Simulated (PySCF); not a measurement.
## The 46-electron isoelectronic series, non-relativistic

All values are computed (PySCF 2.14, energy differences of UHF-based or UKS calculations, no spin-orbit coupling). Each ion has its own even-tempered basis scaled to its charge (18s12p9d4f3g for the first); frozen: [Ar] 3d10. Ionisation energies in eV, correlation energies of the ion in mhartree.

```tsv
ion	configuration	UHF	LDA	PBE	PBE0	r2SCAN	MP2 (outer shells)	E_corr MP2	NIST (with spin-orbit, Breit and QED)
W²⁸⁺	[Kr] 4d10 (1S)	1137.5	1138.0	1137.8	1138.3	1138.6	1138.1	-465.6	1132.2 ± 1.4 (s)
Os³⁰⁺	[Kr] 4d10 (1S)	1271.4	1271.8	1271.6	1272.2	1272.5	1272.0	-444.6	1262 ± 4 (t)
Hg³⁴⁺	[Kr] 4d10 (1S)	1560.0	1560.3	1560.1	1560.6	1561.1	1560.4	-419.6	1549 ± 5 (t)
Pb³⁶⁺	[Kr] 4d10 (1S)	1714.6	1714.9	1714.7	1715.3	1715.7	1715.1	-413.6	1704 ± 5 (t)
Bi³⁷⁺	[Kr] 4d10 (1S)	1794.5	1794.8	1794.6	1795.2	1795.6	1795.0	-409.9	1784 ± 4 (t)
Po³⁸⁺	[Kr] 4d10 (1S)	1876.2	1876.4	1876.2	1876.8	1877.2	1876.6	-408.1	1865 ± 4 (t)
Rn⁴⁰⁺	[Kr] 4d10 (1S)	2044.6	2044.8	2044.6	2045.2	2045.6	2045.1	-386.7	2033 ± 4 (t)
Ra⁴²⁺	[Kr] 4d10 (1S)	2220.0	2220.1	2219.9	2220.5	2220.9	2220.4	-386.8	2208 ± 4 (t)
Th⁴⁴⁺	[Kr] 4d10 (1S)	2402.2	2402.3	2402.2	2402.8	2403.2	2402.7	-372.2	2390 ± 4 (t)
```

Q: Interpolate the row of Pt³²⁺.

A: configuration [Kr] 4d10 (1S); UHF 1412.3; LDA 1412.6; PBE 1412.5; PBE0 1413.0; r2SCAN 1413.4; MP2 (outer shells) 1412.8; E_corr MP2 -429.4; NIST (with spin-orbit, Breit and QED) 1402 ± 4 (t).

Each ion has its own basis, so a series isn't perfectly smooth.

NIST values marked (s) are semi-empirical, (t) theoretical. Open shells are high-spin determinants of the terms that Hund's rules give.

All relativistic terms are absent from the calculated values; where these lie close to NIST, scalar and spin-orbit shifts of opposite sign can cancel.
